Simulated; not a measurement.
Consider the formal exchange of groups at a B–O bond: `B[O][AlH][NH2]` + `C=N[SiH2]Br` → `B[SiH](Br)N=C` + `[NH2][AlH][OH]`.

Calculated with an electronic-structure code (gas phase, PBE0-D4/def2-TZVP geometries, no zero-point term in ΔE). CBS: MP2 limit from def2 TZ/QZ plus the TZ coupled-cluster correction, frozen cores. This one scheme is used for every species. Functionals use def2-TZVPP. B3LYP here is the variant with VWN-RPA as its local correlation; programs differ in this. HSE06 is defined as in plane-wave codes. For Br outer-core shells are correlated without core-valence functions, which leaves a few kJ/mol of doubt a bond. Scalar relativity is left out up to krypton. Each species was taken in one conformer, which may not be the lowest. Close contacts that the SMILES don't draw, and that count in the energies: Br···B 2.40 Å in `B[SiH](Br)N=C`.

```
             level  ΔE (kJ/mol)  difference from CCSD(T)/CBS
       LDA (SPW92)        116.1                        -35.6
            PBE-D4        121.2                        -30.5
         revPBE-D4        121.3                        -30.4
           BLYP-D4        144.1                         -7.6
         r2SCAN-D4        140.4                        -11.3
           PBE0-D4        135.5                        -16.2
          B3LYP-D4        154.3                          2.6
        r2SCANh-D4        143.7                         -8.0
        r2SCAN0-D4        148.4                         -3.3
          HSE06-D4        135.3                        -16.4
          BHLYP-D4        171.5                         19.8
      CAM-B3LYP-D4        164.8                         13.1
           ωB97X-V        155.6                          3.9
           ωB97M-V        153.5                          1.8
            B2PLYP        160.5                          8.8
          PBE-QIDH        149.8                         -1.9
               PBE        124.8                        -26.9
            revPBE        128.9                        -22.8
              BLYP        151.7                          0.0
            r2SCAN        141.1                        -10.6
              PBE0        138.6                        -13.1
             B3LYP        160.3                          8.6
           r2SCANh        144.6                         -7.1
             HSE06        138.3                        -13.4
             BHLYP        176.8                         25.1
           LC-ωPBE        150.8                         -0.9
       HF/def2-SVP        218.5                         66.8
      MP2/def2-SVP        182.1                         30.4
     CCSD/def2-SVP        184.8                         33.1
  CCSD(T)/def2-SVP        179.8                         28.1
     HF/def2-TZVPP        208.2                         56.5
SCS-MP2/def2-TZVPP        164.8                         13.1
   CCSD/def2-TZVPP        161.8                         10.1
CCSD(T)/def2-TZVPP        153.6                          1.9
     HF/def2-QZVPP        209.9                         58.2
    MP2/def2-QZVPP        153.9                          2.2
SCS-MP2/def2-QZVPP        164.5                         12.8
      HF/CBS(def2)        210.2                         58.5
     MP2/CBS(def2)        152.5                          0.8
    CCSD/CBS(def2)        159.9                          8.2
       CCSD(T)/CBS        151.7                            0
```

Largest T1 diagnostic among the species: 0.013.

In def2-TZVPP, CCSD(T) changes the Hartree–Fock value by −54.6 kJ/mol (the triples alone add −8.2 kJ/mol) and MP2 changes it by −53.9 kJ/mol. From r2SCAN to r2SCAN0 (25 % exact exchange), in def2-TZVPP and without D4, ΔE moves by +8.3 kJ/mol. At CCSD(T), def2-SVP lies +28.1 kJ/mol from the extrapolated value and def2-TZVPP +1.8 kJ/mol.

CCSD(T)/CBS has its own doubt, a few kJ/mol and more with outer-core shells, so smaller differences from it don't rank the levels.

Wall times of runs on species here (7 to 10 atoms): BLYP-D4/def2-TZVPP single point (4 runs), 1.3 to 2.3 s each; PBE0-D4/def2-TZVPP single point (4 runs), 1.9 to 2.9 s each; r2SCAN-D4/def2-TZVPP single point (4 runs), 3.1 to 6 s each; r2SCAN0-D4/def2-TZVPP single point (4 runs), 3.4 to 6 s each; wB97M-V/def2-TZVPP single point (4 runs), 7.5 to 13 s each; PBE0-D4/def2-TZVP vibrational analysis (4 runs), 62 s to 2.3 min each. They ran on 2 to 4 threads of Arm Neoverse V1 or Arm Neoverse V2 (where recorded). Some hosts were shared, so the times are rough. The program was a development build.
